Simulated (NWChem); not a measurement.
System: BH₄SCl; SMILES of its parts BCl.S

The following NWChem deck was run.

```
start job
memory heap 200 mb stack 900 mb global 1100 mb
geometry units angstroms noautosym nocenter noautoz
  B      0.983435     0.233393     0.000000
  H      1.604560     0.081022    -1.030919
  H      1.604560     0.081022     1.030919
  Cl    -0.184700     1.633907     0.000000
  S     -0.115163    -1.485054     0.000000
  H     -1.009232    -1.208870     0.978620
  H     -1.009232    -1.208870    -0.978620
end
basis spherical
  * library 6-311g**
end
dft
  xc b3lyp
  iterations 150
end
property
  shielding 5 1 2 4 5 6
end
task dft property
```

Coordinates come from a PBE0/def2-SVP optimisation. B3LYP is NWChem's, with the RPA form of VWN correlation.

GIAO values for the isolated, static molecule; σ is the absolute isotropic shielding, δ = σ(reference) − σ with the isolated reference molecule computed at the same levels (11B: boron trifluoride, 1H: tetramethylsilane).

Atoms are numbered as in the input.

Question: What results follow from this input? (B3LYP/6-311G** (spherical d), GIAO.) Quantities: δ B1 (ppm); δ H2 (ppm); σ Cl4 (ppm); σ S5 (ppm); δ H6 (ppm).

Answer: 
| Item | Result |
|---|---|
| δ B1 (ppm) | -15.3 |
| δ H2 (ppm) | 3.84 |
| σ Cl4 (ppm) | 912.9 |
| σ S5 (ppm) | 506.5 |
| δ H6 (ppm) | 3.10 |
